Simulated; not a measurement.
S1.5+, configuration [Ne] 3s2 3p(up 1.5, down 1) (fractional occupations, a model configuration). Method: non-relativistic Kohn-Sham, PBE, spin-polarised, spherical densities, point nucleus; computed with a radial shooting solver on a logarithmic mesh with Libxc functionals.

Normalised radial functions P(r) = r R(r), r in bohr:

r,3p up
0.009287,0.0032
0.01331,0.0063
0.01908,0.0123
0.02735,0.0238
0.0392,0.0445
0.05664,0.0811
0.08118,0.1383
0.1164,0.2180
0.1668,0.3080
0.239,0.3696
0.3426,0.3355
0.495,0.1352
0.7096,-0.2162
1.017,-0.5938
1.458,-0.7924
2.089,-0.6697
3.019,-0.3480
4.327,-0.1046
6.202,-0.0144

3p up: eigenvalue -22.517 eV, 1 radial node at r = 0.577 bohr, <r> = 1.82 bohr, 90 % of the charge inside 2.80 bohr.

The calculation behind this took 0.1 s (wall time) on one thread (processor not recorded).
